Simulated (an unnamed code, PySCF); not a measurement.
Isomers of C3H8S. Isolated molecules, 0 K electronic values unless said otherwise. One relaxed conformer stands for each flexible species; it need not be the lowest. Strings in code marks are SMILES.

Quantity: vertical ionisation energy (energy after one electron is removed minus that of the parent at the parent's geometry), in eV.

Level 1: frozen-core CCSD(T)/cc-pVTZ // r2SCAN-D4/def2-TZVP (unnamed code)
Level 2: PBE-D3(BJ)/def2-TZVP // r2SCAN-D4/def2-TZVP (PySCF)
Level 3: B3LYP/6-31G* // r2SCAN-D4/def2-TZVP (PySCF)
Level 4: minus the HOMO energy of HF/6-31G* // r2SCAN-D4/def2-TZVP (PySCF)

| species | level 1 | level 2 | level 3 | level 4 |
|---|---|---|---|---|
| `CCCS` (C–C–C–S torsion -177°, C–C–S–H torsion -62°) | ___ | 8.94 | 9.07 | 9.60 |
| `CC(C)S` (C–C–S–H torsion 63°) | 9.10 | ___ | 9.02 | 9.59 |
| `CCSC` (C–C–S–C torsion 67°) | 8.54 | ___ | 8.46 | 9.05 |

Problem. Complete the blanks.

Solution. 
- `CCCS` (C–C–C–S torsion -177°, C–C–S–H torsion -62°), level 1: 9.15
- `CC(C)S` (C–C–S–H torsion 63°), level 2: 8.92
- `CCSC` (C–C–S–C torsion 67°), level 2: 8.35
